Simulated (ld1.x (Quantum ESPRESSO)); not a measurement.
## Scattering properties, TM potential for Md

mendelevium (Md), norm-conserving Troullier–Martins (Kleinman–Bylander form), made with ld1.x (Quantum ESPRESSO) 7.5 (LDA (PZ), scalar-relativistic). Core [Xe] 4f14 5d10 5f12, reference 6s2 6p6 6d1 7s2 7p0. Waves: 6s (bound): rc 1.45 bohr; 6d (bound): rc 2.45 bohr; 6p (bound): rc 1.50 bohr. Local part: the p channel. Core correction: Bessel-smoothed model core inside 0.70 bohr.

Occupied shells without a wave of their own: 7s. They enter only through the test configuration that unscreens the potential, and ld1.x also counts them in the model core charge.

The phase is arctan(r·u′/u) with u = r·R(r), unwrapped; energies in Ry, scanned from -7 to 5 Ry. A pole is an energy at which the radial function vanishes at the test radius. The pseudo phase is shifted by a multiple of π to meet the all-electron one at the reference energy, and phase errors are pseudo minus all-electron; the curves can meet again beyond the range given. Levels narrower than the energy grid can be missing from the lists of poles.

```tsv
channel	radius (bohr)	reference energy (Ry)	poles, all-electron	poles, pseudo	unbroken range about the reference energy with phases within 0.05 rad	phase error 1 Ry above the reference energy (rad)
s	2.66	-4.90	-4.86, 2.96	-4.86, 2.77	below -0.3	-0.000
p	2.66	-2.12	-1.85	-1.85	below 1.3	-0.001
d	2.66	-0.12	1.21	1.19	below 3.3	-0.002
```

ld1.x takes every shell without a wave as core, so the model core holds the 7s electrons as well and exchange and correlation see them twice. This cancels in the reference configuration, but the file is broken for other ones, and its errors say nothing about a proper core correction.

Phases in the d channel:

```
E (Ry)  all-electron  pseudo
 -7.00         1.425   1.425
 -6.74         1.422   1.422
 -6.48         1.419   1.419
 -6.22         1.416   1.416
 -5.96         1.412   1.412
 -5.70         1.408   1.408
 -5.44         1.404   1.404
 -5.18         1.400   1.400
 -4.92         1.395   1.395
 -4.66         1.389   1.389
 -4.40         1.383   1.383
 -4.14         1.377   1.377
 -3.88         1.370   1.369
 -3.62         1.361   1.361
 -3.36         1.352   1.352
 -3.10         1.341   1.341
 -2.84         1.329   1.329
 -2.58         1.314   1.314
 -2.32         1.296   1.296
 -2.06         1.274   1.274
 -1.80         1.246   1.245
 -1.54         1.207   1.207
 -1.28         1.153   1.153
 -1.02         1.070   1.069
 -0.76         0.926   0.925
 -0.50         0.630   0.630
 -0.24        -0.025  -0.025
  0.02        -0.801  -0.801
  0.28        -1.191  -1.191
  0.54        -1.372  -1.373
  0.80        -1.474  -1.476
  1.06        -1.541  -1.544
  1.32        -1.591  -1.594
  1.58        -1.631  -1.635
  1.84        -1.667  -1.673
  2.10        -1.701  -1.709
  2.36        -1.736  -1.746
  2.62        -1.774  -1.789
  2.88        -1.819  -1.840
  3.14        -1.874  -1.907
  3.40        -1.949  -2.003
  3.66        -2.058  -2.157
  3.92        -2.233  -2.431
  4.18        -2.543  -2.937
  4.44        -3.069  -3.580
  4.70        -3.650  -4.012
  4.96        -4.026  -4.242
```

Timing: the run behind this needed 3.8 s (wall time) on one thread (processor not recorded).
